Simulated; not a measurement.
Isolated molecules relaxed with PBE0-D4/def2-TZVP; ΔE leaves out vibrations. CCSD(T)/CBS adds triple-zeta CCSD(T) − MP2 to the extrapolated MP2 energy (def2 sets, frozen cores). This one scheme is used for every species. Functionals use def2-TZVPP. For Ga outer-core shells are correlated without core-valence functions, which leaves a few kJ/mol of doubt a bond. Scalar relativity is left out up to krypton. Each species was taken in one conformer, which may not be the lowest.

`[CH3][AlH][SiH2][GaH2]` + `N=C=N` → `N=C=N[SiH2][GaH2]` + `[CH3][AlH2]`  (cleavage of the Si–Al bond)

`[CH3][AlH][SiH2][GaH2]`:

```xyz
12

C    -1.361    2.022    0.009
Al   -0.674    0.545   -1.067
Si   -0.043   -1.582   -0.028
Ga    2.202   -1.450    0.807
H    -1.574    1.743    1.043
H    -2.276    2.434   -0.430
H    -0.632    2.841    0.026
H    -0.440    0.750   -2.629
H    -0.157   -2.710   -1.000
H    -0.961   -1.867    1.116
H     2.488   -0.832    2.227
H     3.429   -1.893   -0.074
```

`N=C=N`:

Z-matrix (Å, degrees):
```
N
C 1 1.217
H 1 1.010 2 119.5
N 2 1.217 1 171.2 3 -135.2
H 4 1.010 2 119.5 1 -135.2
```

`N=C=N[SiH2][GaH2]`:

Cartesian coordinates in Å:
```
N 0.723 2.145 -1.931
C 0.403 1.012 -1.619
N 0.217 -0.153 -1.376
Si 0.085 -1.295 -0.087
Ga -0.500 -0.306 2.043
H 0.043 2.880 -2.039
H -0.945 -2.290 -0.493
H 1.382 -2.024 -0.004
H -0.555 -1.191 3.342
H -0.850 1.223 2.163
```

`[CH3][AlH2]`:

Z-matrix (Å, degrees):
```
C
Al 1 1.950
H 1 1.093 2 112.5
H 1 1.093 2 112.6 3 123.1
H 1 1.097 2 109.5 3 -118.4
H 2 1.590 1 120.6 3 29.8
H 2 1.590 1 120.6 3 -151.5
```

| level | ΔE (kJ/mol) |
| --- | --- |
| BLYP | -41.5 |
| CCSD/CBS(def2) | -46.9 |

(1) What does CCSD(T)/CBS give? (An estimate is asked.)

Largest T1 diagnostic among the species: 0.017.

Results:

(1) The program gave: -43.4 kJ/mol. The listed levels differ from it by 1.9, -3.5 kJ/mol.

From r2SCAN to r2SCAN0 (25 % exact exchange), in def2-TZVPP and without D4, ΔE moves by −4.4 kJ/mol. In def2-TZVPP, CCSD(T) changes the Hartree–Fock value by +29.2 kJ/mol (the triples alone add +3.6 kJ/mol) and MP2 changes it by +17.0 kJ/mol.

CCSD(T)/CBS has its own doubt, a few kJ/mol and more with outer-core shells, so smaller differences from it don't rank the levels.

Wall times of runs on species here (5 to 12 atoms): PBE0-D4/def2-TZVPP single point (4 runs), 0.8 to 6.5 s each on 2 to 4 threads; CCSD(T)/def2-TZVPP single point (4 runs), 2.4 s to 3 min each on 2 to 4 threads, plus one NVIDIA H100 GPU for one of the runs; PBE0-D4/def2-TZVP relaxation (4 runs), 4.3 s to 3.5 min each on 2 to 4 threads, plus one NVIDIA H100 GPU for one of the runs; PBE0-D4/def2-TZVP vibrational analysis (4 runs), 10 s to 2.7 min each on 2 to 4 threads, plus one NVIDIA H100 GPU for one of the runs. They ran on various AMD EPYC and Arm Neoverse processors (where recorded). Some hosts and some GPUs were shared, so the times are rough. The program was a development build.
